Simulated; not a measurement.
`F[C](F)(F)[Ge]([Cl])([Cl])[Cl]` + NH₃ → `[NH2][Ge]([Cl])([Cl])[Cl]` + `FC(F)F`  (ligand exchange at a Ge–C bond)

Calculated with an electronic-structure code (gas phase, PBE0-D4/def2-TZVP geometries, no zero-point term in ΔE). CBS: MP2 limit from def2 TZ/QZ plus the TZ coupled-cluster correction, frozen cores. This one scheme is used for every species. DFT in def2-TZVPP. For Ge outer-core shells are correlated without core-valence functions, which leaves a few kJ/mol of doubt a bond. Scalar relativity is left out up to krypton. Each species was taken in one conformer, which may not be the lowest.

`F[C](F)(F)[Ge]([Cl])([Cl])[Cl]`:

Cartesian coordinates in Å:
```
F 1.482 -1.105 0.752
C 0.674 -0.050 0.851
F 1.428 1.047 0.921
F -0.011 -0.157 1.990
Ge -0.575 0.043 -0.726
Cl -1.744 -1.722 -0.778
Cl -1.826 1.737 -0.510
Cl 0.572 0.208 -2.499
```

NH₃:

Z-matrix (Å, degrees):
```
N
H 1 1.013
H 1 1.013 2 107.1
H 1 1.013 2 107.1 3 -114.5
```

`[NH2][Ge]([Cl])([Cl])[Cl]`:

Cartesian coordinates in Å:
```
N 0.978 0.440 0.616
Ge -0.371 -0.331 -0.298
Cl 0.355 -0.856 -2.223
Cl -0.992 -2.057 0.770
Cl -2.105 0.889 -0.588
H 1.389 1.237 0.150
H 0.746 0.678 1.572
```

`FC(F)F`:

Z-matrix (Å, degrees):
```
C
F 1 1.331
F 1 1.331 2 108.5
F 1 1.331 2 108.5 3 -117.7
H 1 1.093 2 110.4 3 121.1
```

```tsv
species	CAM-B3LYP energy (Eh)
`F[C](F)(F)[Ge]([Cl])([Cl])[Cl]`	-3795.64608
NH₃	-56.55755
`[NH2][Ge]([Cl])([Cl])[Cl]`	-3513.92038
`FC(F)F`	-338.31140
```

Problem. Work out ΔE.

Solution. ΔE = (-3513.92038) + (-338.31140) − (-3795.64608) − (-56.55755) = -0.02815 Eh = -73.9 kJ/mol. CCSD(T)/CBS gives -74.0 kJ/mol.

Largest T1 diagnostic among the species: 0.012.

Leaving LDA and LC-ωPBE aside and taking each functional with its dispersion term where it has one, the values, not all of them listed here, spread over 23.3 kJ/mol, from PBE-QIDH to revPBE-D4. From BLYP to BHLYP (50 % exact exchange), in def2-TZVPP and without D4, ΔE moves by −19.5 kJ/mol. At CCSD(T), def2-SVP lies −3.3 kJ/mol from the extrapolated value and def2-TZVPP −0.8 kJ/mol.

Wall times of runs on species here (4 to 8 atoms): LC-wPBE/def2-TZVPP single point (3 runs), 0.7 to 12 s each on 2 to 4 threads, plus one NVIDIA H100 GPU for one of the runs; PBE0-D4/def2-TZVP vibrational analysis (4 runs), 7.5 s to 2.1 min each on 2 to 4 threads, plus one NVIDIA H100 GPU for one of the runs. They ran on AMD EPYC 7R13 or Arm Neoverse V2. The hosts and some GPUs were shared, so the times are rough. The program was a development build.
